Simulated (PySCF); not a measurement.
# Identify the compound

Molecular formula: C5H3FO. Simulated spectra:

¹H NMR (400 MHz, computed): δ 6.73 (m, 1H), 6.52 (m, 1H), 6.47 (m, 1H).

¹³C{¹H} NMR (computed): δ 163.1 (C, d, J = 651.6 Hz), 146.0 (CH2), 144.8 (C, d, J = 30.7 Hz), 142.0 (C, d, J = 20.5 Hz), 123.1 (CH, d, J = 3.0 Hz).

Computational details: GFN2-xTB geometry, shielding tensors at PBE0/pcSseg-1 (GIAO), J couplings at B3LYP/pcJ-1 (spin–dipole term only in couplings to heteroatoms), in PySCF 2.14.0 with density-fitted response routines (no solvent, one computed conformer, no relativistic terms).

Scale: TMS for ¹H, ¹³C (reference shieldings calculated alike).

Question: Which candidate is it?
A. C#CC(=O)/C=C\F
B. C=Cc1c(F)c1=O
C. C#CCC(F)=C=O

Answer: B. 

- The formula gives 4 degrees of unsaturation (1 ring in the answer).
- 5 carbon signals for 5 carbons: no two carbons are equivalent.
- Carbon types of the structure: 3 × C, 1 × CH, 1 × CH2, which accounts for all hydrogens.
- δC 163.1, 144.8: unsaturated ring carbon.
- δC 146.0: terminal =CH2 carbon; the olefinic region.
- δC 142.0: ring carbonyl carbon.
- δC 123.1: alkene CH; an sp2 carbon of a C=C bond.
- δH 6.73, 6.47: hydrogen on a terminal =CH2 carbon; attached to an sp2 carbon and in the plane of the double bond.

The others: C#CC(=O)/C=C\F has carbons computed at 175.0, 170.1, 123.2, 89.6, 86.1, with a different DEPT pattern; C#CCC(F)=C=O would give 2 signals for carbon-bound and other non-exchanging H, not 3.

C–F couplings over four or more bonds (about 3 Hz to the para carbon of a fluoroarene) are left out. Common functionals overestimate the size of one-bond C–F couplings by tens of Hz; these are unscaled. Splittings below 1 Hz are ignored in the labels, and close J values are merged. Unscaled 3J(H,H) at this level run about 10 % above measured values. Shifts are as computed. Against solution values, carbons near 30 ppm lie about +3 ppm off and those near 130 ppm about +5 ppm. Of 1211 compounds with measured shifts, 218 miss one by over three times the rms of a fit or turn the order of signals round; such compounds aren't used in these exercises.

Wall time of the runs with 10 atoms in the input: PBE0/pcSseg-1 NMR shielding (3 runs), 9.9 to 25 s each; B3LYP/pcJ-1 indirect spin-spin coupling, 39 s. They ran on one thread of Arm Neoverse N1 or Arm Neoverse V2. The times give a sense of scale, and aren't a controlled comparison. The hosts were shared with other jobs.
